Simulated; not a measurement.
Species: the actinium ion Ac63+. Configuration: [Ar] 3d8. All-electron calculation, scalar-relativistic Kohn-Sham, SCAN, spin-polarised, spherical densities, finite nucleus; open shells are filled with parallel spins first (spin-orbit coupling, left out, can overturn this in heavy ions); meta-GGA in the generalised Kohn-Sham scheme; Fermi nuclear charge, rms radius 5.6697 fm. Program: a radial shooting solver on a logarithmic mesh with Libxc functionals.

Normalised radial functions P(r) = r R(r), r in bohr:

```
   r/bohr * 3p down (the largest magnitude, 2.79, reaches the edge; | marks zero)
 0.001663                             *
 0.002064                             |*
 0.002562                             |*
 0.003179                             |*
 0.003946                             | *
 0.004897                             | *
 0.006029                             |  *
 0.007483                             |   *
 0.009287                             |     *
  0.01153                             |       *
  0.01431                             |         *
  0.01775                             |           *
  0.02204                             |             *
  0.02735                             |               *
  0.03394                             |                *
  0.04212                             |              *
  0.05228                             |         *
  0.06489                             |*
  0.08053                    *        |
  0.09995          *                  |
    0.124   *                         |
    0.154  *                          |
   0.1911       *                     |
   0.2371               *             |
   0.2943                      *      |
   0.3653                           * |
   0.4533                             *
```

3p down: eigenvalue -7855.8 eV, 1 radial node at r = 0.0668 bohr, <r> = 0.153 bohr, 90 % of the charge inside 0.228 bohr.

Cost: the calculation behind this took 0.11 s of wall time on one thread (processor not recorded).
